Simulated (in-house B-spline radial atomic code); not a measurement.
**Binding energies in neutral mendelevium**

NIST's tabulated ground configuration is [Rn] 5f13 7s2; each binding energy is the energy of the ion with one electron taken from that subshell, relaxed, less that of the parent. Method: Dirac-Hartree-Fock, average of configuration, Fermi nucleus of rms radius 5.89206 fm. Calculated with a radial B-spline atomic code at the basis-set limit. Energies include first-order Breit, QED and recoil terms.

```tsv
subshell	X-ray name	binding energy (eV)	-ε (eV)	relaxation (eV)
1s	K	145526	146671.7	118.1
2p1/2	L2	27442	27674.1	78.8
2p3/2	L3	21359.4	21509.9	70.5
3s	M1	7450.4	7526.6	43.3
3p1/2	M2	7012.8	7090.7	45.2
3p3/2	M3	5566.4	5623.4	40.6
3d3/2	M4	4895.5	4952.2	44.7
3d5/2	M5	4622.7	4674.3	43.3
4s	N1	2033.9	2065.4	23.0
4p1/2	N2	1830.1	1861.5	23.3
4p3/2	N3	1432.5	1456.9	20.8
4d3/2	N4	1113.7	1137.1	21.3
4d5/2	N5	1043.5	1065.3	20.7
5s	O1	479.2	492.7	11.3
5p1/2	O2	393.3	406.2	11.0
5p3/2	O3	291.5	301.6	9.4
5d3/2	O4	164.6	173.2	8.4
5d5/2	O5	149.3	157.3	7.9
6s	P1	70.23	73.86	3.23
6p1/2	P2	42.44	45.62	2.89
6p3/2	P3	26.21	28.27	2.00
5f	-	8.41	13.23	4.98
7s	-	5.4	5.62	0.21
```

Relaxation = -ε minus the binding energy without Breit, QED and recoil terms.

Emission lines follow as differences of binding energies, with λ = 12398.42 eV·Å / E:

| line | holes | energy (eV) | wavelength (Å) |
| --- | --- | --- | --- |
| K-L3 | 1s → 2p3/2 | 124166.2 | 0.099853 |
| K-L2 | 1s → 2p1/2 | 118083.6 | 0.105 |
| K-M3 | 1s → 3p3/2 | 139959.2 | 0.088586 |
| L3-M5 | 2p3/2 → 3d5/2 | 16736.7 | 0.74079 |
| L2-M4 | 2p1/2 → 3d3/2 | 22546.5 | 0.5499 |
| L3-M1 | 2p3/2 → 3s | 13909.0 | 0.8914 |
| L2-N4 | 2p1/2 → 4d3/2 | 26328.3 | 0.47092 |

Q: What screening constant σ does Moseley's law, E = (3/4)·13.6057 eV·(Z - σ)², need for K-L3?

A: σ = -9.31.

Moseley's non-relativistic formula needs a falling, then negative, screening constant for heavy elements, because relativity binds the 1s electron more strongly than the formula allows.

Q: What does it cost to remove both a 1s and a 4p1/2 electron?

A: 147440 eV, which is 80.39 eV more than the two single binding energies together.

Q: What does it cost to remove both a 4p1/2 and a 4d5/2 electron?

A: 2912.5 eV, which is 38.84 eV more than the two single binding energies together.

Cost: 39 timed runs behind this needed 1.6 to 2.2 s of wall time each (median 1.9 s), on one thread (processor not recorded).
